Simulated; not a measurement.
Results of a calculation; reference values are marked as such.
Q: Ionisation of neutral francium, [Rn] 7s1, to [Rn] as the strength of local exchange is varied. Level of theory: Dirac Kohn-Sham, Slater X-alpha exchange (alpha = 2/3 is LDA exchange), no correlation, spin-unpolarised, spherical densities, point nucleus (a radial shooting solver on a logarithmic mesh with Libxc functionals).

| alpha | E(Fr) (hartree) | exchange (hartree) | IE (eV) | -e of the level emptied (eV) | <r> of it (bohr) |
|---|---|---|---|---|---|
| 0.667 | -24307.1850 | -411.2496 | 3.500 | 1.676 (7s1/2) | 5.695 |
| 0.687 | -24319.5194 | -423.7972 | 3.567 | 1.736 (7s1/2) | 5.642 |
| 0.737 | -24350.3832 | -455.2212 | 3.737 | 1.890 (7s1/2) | 5.515 |
| 0.776 | -24374.4842 | -479.7864 | 3.873 | 2.013 (7s1/2) | 5.421 |
| 0.793 | -24384.9972 | -490.5093 | 3.933 | 2.068 (7s1/2) | 5.381 |
| 1.032 | -24533.2796 | -642.2208 | 4.822 | 2.904 (7s1/2) | 4.894 |
| ? | -24433.9117 | -540.4582 | 4.217 | 2.332 (7s1/2) | 5.206 |

Which alpha was used in the last row?

A: alpha = 0.872. NIST Atomic Spectra Database: 4.073 eV (measured). The Delta-SCF value meets it near alpha = 0.83. Spin polarisation and multiplet splitting are left out, so open shells lie too high by an amount that depends on their filling.

Beside tabulated values, note that spin-unpolarised runs miss the spin-polarisation part of the exchange energy of open shells.

Cost: 14 timed runs behind this took 0.22 to 0.26 s of wall time each (median 0.24 s), on one thread (processor not recorded).
